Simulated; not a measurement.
Values are calculated unless marked as measured or tabulated.
Isoelectronic series with 69 electrons, all held in the configuration [Xe] 4f13 6s2, which need not be the ground one along the series. Level of theory: scalar-relativistic Kohn-Sham, BLYP, spin-polarised, spherical densities, finite nucleus; open shells are filled with parallel spins first (spin-orbit coupling, left out, can overturn this in heavy ions); Fermi nuclear charge, rms radius of each element as measured or else 0.836 A^(1/3) + 0.57 fm (a radial shooting solver on a logarithmic mesh with Libxc functionals). Total energies (hartree) and mean radii <r> (bohr):

| ion | E (hartree) | 4f down | 4f up |
|---|---|---|---|
| Tm | -13566.8889 | 0.8191 | 0.8073 |
| Hf3+ | -15074.5155 | 0.6475 | 0.6450 |
| Re6+ | -16679.7327 | 0.5594 | 0.5581 |
| Pt9+ | -18384.4965 | 0.4985 | 0.4977 |
| Tl12+ | -20191.4538 | 0.4522 | 0.4517 |
| Po15+ | -22103.5861 | 0.4153 | 0.4148 |
| Fr18+ | -24124.3095 | 0.3847 | 0.3843 |
| Th21+ | -26257.7927 | 0.3588 | 0.3585 |
| Np24+ | -28509.0767 | 0.3366 | 0.3363 |
| Cm27+ | -30882.3217 | 0.3171 | 0.3169 |
| Es30+ | -33384.0874 | 0.3000 | 0.2998 |
| No33+ | -36020.7883 | 0.2847 | 0.2845 |
| Db36+ | -38800.0306 | 0.2709 | 0.2708 |
| Hs39+ | -41731.8618 | 0.2585 | 0.2584 |
| Rg42+ | -44824.0390 | 0.2472 | 0.2471 |
| Fl45+ | -48090.7348 | 0.2369 | 0.2368 |
| Ts48+ | -51546.4646 | 0.2275 | 0.2274 |

Timing: 17 timed runs behind this needed 0.26 to 0.64 s of wall time each (median 0.27 s), on one thread (processor not recorded).
